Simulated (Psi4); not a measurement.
The aim was a calculation of Zr (SMILES [Zr]), triplet (core potentials on Zr) with HF/def2-SV(P) in Psi4 1.11.

Input for Psi4:
```
memory 20 MB

molecule mol {
0 3
  Zr    0.000000    0.000000    0.000000
}

set basis def2-sv(p)
set reference uhf

energy('scf')
print_variables()
```

Output, abridged:

```
Traceback (most recent call last):
  File "psi4", line 357, in <module>
  File "site-packages/psi4/driver/inputparser.py", line 702, in process_input
  File "__init__.py", line 208, in sub
  File "site-packages/psi4/driver/inputparser.py", line 258, in process_memory_command
  File "site-packages/psi4/driver/p4util/util.py", line 215, in set_memory
psi4.driver.p4util.exceptions.ValidationError: set_memory(): Requested 19.1 MiB (20.0 MB); minimum 250 MiB (263 MB). Please, sir, I want some more.
```

Why isn't this the intended calculation, and what should change?

The memory is far too small. The program stops before any SCF cycle: `psi4.driver.p4util.exceptions.ValidationError: set_memory(): Requested 19.1 MiB (20.0 MB); minimum 250 MiB (263 MB). Please, sir, I want some more.`. Mend: memory 2 GB.
```diff
-memory 20 MB
+memory 2 GB
```
The mended run converges to -46.27901 Eh. This UHF solution has its two unpaired 4d electrons in a δ pair (Ag and B3g in D2h), so it is not the atom's ³F ground term.
